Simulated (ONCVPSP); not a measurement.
# LDA (Perdew-Zunger) ONCV dataset for antimony (Sb), scalar-relativistic all-electron reference.

Sb, optimised norm-conserving Vanderbilt (ONCV), made with ONCVPSP 4.0.1 (LDA (Perdew-Zunger), scalar-relativistic). Core [Kr] 4d10, reference 5s1.75 5p3.25. Waves: 5s: rc 1.95 bohr, ncon 5, nbas 8, qcut 2.7 1/bohr, 2 projectors, debl 2.4 Ha; 5p: rc 1.85 bohr, ncon 3, nbas 7, qcut 4.1 1/bohr, 2 projectors, debl 1.9 Ha. Local part: polynomial inside 1.85 bohr (lpopt 5, dvloc0 4 Ha). Core correction: Teter function, fcfact 3.75, rcfact 1.7.

All-electron outer shells of the reference configuration (LDA (Perdew-Zunger), scalar-relativistic, ld1.x):

```tsv
shell	level (eV)	outermost node (bohr)	outermost maximum (bohr)
4p	-101.97	0.39	0.76
4d	-33.91	0.38	0.84
5s	-13.30	0.95	1.88
5p	-5.15	1.04	2.32
```

Q: Estimate the cutoffs (Ha) at which the residual kinetic energy of the hardest occupied pseudo-wave falls to 1 and 0.1 mHa per electron.

A: 24 Ha and 34 Ha. The cutoffs count occupied waves only; projector 2 of the p channel, the hardest unoccupied one, needs 61 Ha at the loose tolerance.

Q: Does the potential have ghost states?

A: No bound ghost flagged; GHOST(+) flagged for s at 131.9 eV.

Q: Which valence shell sets the plane-wave cutoff?

A: 5s: 24 Ha for 1 mHa per electron, against 6 Ha for 5p.

Q: Tests: 5s2 5p3; 5s2 5p2; 5s2 5p1; 5s1 5p3. Which has the largest error in its energy relative to the reference configuration, and how large is it?

A: 5s2 5p1, with -208 meV (all-electron minus pseudo) on +22.74 eV.

Run time: the ONCVPSP run behind this took 2.9 s of wall time on one thread (processor not recorded).
